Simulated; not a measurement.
Reactions of F$_{2}$HInS (`[F][In]([F])[SH]`).

Gas-phase electronic energies from the program, PBE0-D4/def2-TZVP geometries. CCSD(T)/CBS adds triple-zeta CCSD(T) − MP2 to the extrapolated MP2 energy (def2 sets, frozen cores). This one scheme is used for every species, atoms too. DFT in def2-TZVPP. Open shells (•) are unrestricted, without spin–orbit coupling. Spin–orbit coupling would lower the free atoms: a little for F, S; strongly for In. Elements past krypton have def2 core potentials. Bonds to Br, Ge, In are less sure, by a few kJ/mol each and by 10 to 20 or more in all where they break to atoms, as the def2 sets lack core-valence functions. Scalar relativity is left out up to krypton. Each species was taken in one conformer, which may not be the lowest. Close contacts that the SMILES don't draw, and that count in the energies: F···In 2.52 Å in `[F][In]([F])[O]CC(F)(F)F`.

```csv
reaction,ωB97X-V (kJ/mol),CCSD/CBS(def2) (kJ/mol)
`[F][In]([F])[SH]` + H₂S → `[F][In]([SH])[SH]` + H–F,-32,-43
`[F][In]([F])[SH]` + CH₃SH → `C[S][In]([F])[F]` + H₂S,5,3
`[F][In]([F])[SH]` + `N=C=O` → `O=C=[N][In]([F])[F]` + H₂S,43,40
`[F][In]([F])[SH]` + `O[SiH3]` → `[F][In]([F])[O][SiH3]` + H₂S,60,58
`[F][In]([F])[SH]` + `SB(S)Cl` → `[F][In]([SH])[SH]` + `FB(S)Cl`,-101,-105
`[F][In]([F])[SH]` + `C[NH][GeH]([F])[O]C` → `C[NH][In]([F])[F]` + `C[O][GeH]([F])[SH]`,54,56
`[F][In]([F])[SH]` → 2 F• + H• + In• + S•,1472,1437
`[F][In]([F])[SH]` + `[NH2][Al]([OH])[SH]` → `[OH][In]([F])[F]` + `[NH2][Al]([SH])[SH]`,93,96
`[F][In]([F])[SH]` + HBr → `[F][In]([SH])[Br]` + H–F,-73,-85
`[F][In]([F])[SH]` + `OCC(F)(F)F` → `[F][In]([F])[O]CC(F)(F)F` + H₂S,63,62
```

(1) Give the CCSD(T)/CBS values in the same order. (Estimate.)

Largest T1 diagnostic: 0.018, for `N=C=O`.

## Answers

(1) Computed: -44, 2, 41, 58, -101, 53, 1476, 93, -84, 60 kJ/mol.

Wall times of runs on species here (2 to 14 atoms): PBE0-D4/def2-TZVPP single point (22 runs), 0.15 to 7 s each on 2 to 4 threads, plus one NVIDIA H100 GPU for 2 of the runs; PBE0-D4/def2-TZVP vibrational analysis (20 runs), 1.2 s to 2.8 min each on 2 to 4 threads, plus one NVIDIA H100 GPU for one of the runs. They ran on various AMD EPYC, Arm Neoverse and Intel Xeon processors (where recorded). Some hosts and some GPUs were shared with other jobs. The program was a development build.
